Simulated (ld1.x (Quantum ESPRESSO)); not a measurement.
**LDA (PZ) TM semilocal dataset for bromine (Br), scalar-relativistic all-electron reference.**

ld1.x (Quantum ESPRESSO) 7.5 input, shortened:

```
&input
   title='Br', zed=35., rel=1, dft='PZ', iswitch=3,
   config='[Ar] 3d10 4s2 4p3'
 /
 &inputp
   pseudotype=1, tm=.true., lloc=2,
   nlcc=.false.
 /
3
3S  1  0   2.00   0.00  0.80  0.80  0.0
3P  2  1   6.00   0.00  0.65  0.65  0.0
3D  3  2  10.00   0.00  1.15  1.15  0.0
 &test
   configts(1)='3s2 3p6 3d10 4s2 4p3'
 /
```

Occupied shells without a wave of their own: 4p, 4s. They enter only through the test configuration that unscreens the potential.

All-electron outer shells of the reference configuration (LDA (PZ), scalar-relativistic, ld1.x):

```
shell  level (eV)  outermost node (bohr)  outermost maximum (bohr)
   2p    -1552.22                      –                      0.13
   3s     -261.33                   0.23                      0.48
   3p     -197.34                   0.21                      0.48
   3d      -91.08                      –                      0.43
   4s      -42.07                   0.67                      1.38
   4p      -28.43                   0.70                      1.58
```

Question: Estimate the cutoffs (Ry, on a coarse ladder) from which the occupation-weighted sum of valence levels, in a spherical-Bessel basis at the reference potential, stays within 10 and 1 mRy of its value at 400 Ry.

Answer: 300 Ry and over 300 Ry.

Question: Tests: 3s2 3p6 3d10 4s2 4p5; 3s2 3p6 3d10 4s2 4p4; 3s2 3p6 3d10 4s2 4p2; 3s2 3p6 3d10 4s2 4p4.5; 3s2 3p6 3d10 4s1 4p5; 3s1 3p6 3d10 4s2 4p5; 3s2 3p6 3d10 4s2 4p5.3. Which has the largest error in its energy relative to the reference configuration, and how large is it?

Answer: 3s2 3p6 3d10 4s1 4p5, with -2147 meV (all-electron minus pseudo) on -9.90 eV.

The run behind this took 5.2 s of wall time on one thread (processor not recorded).
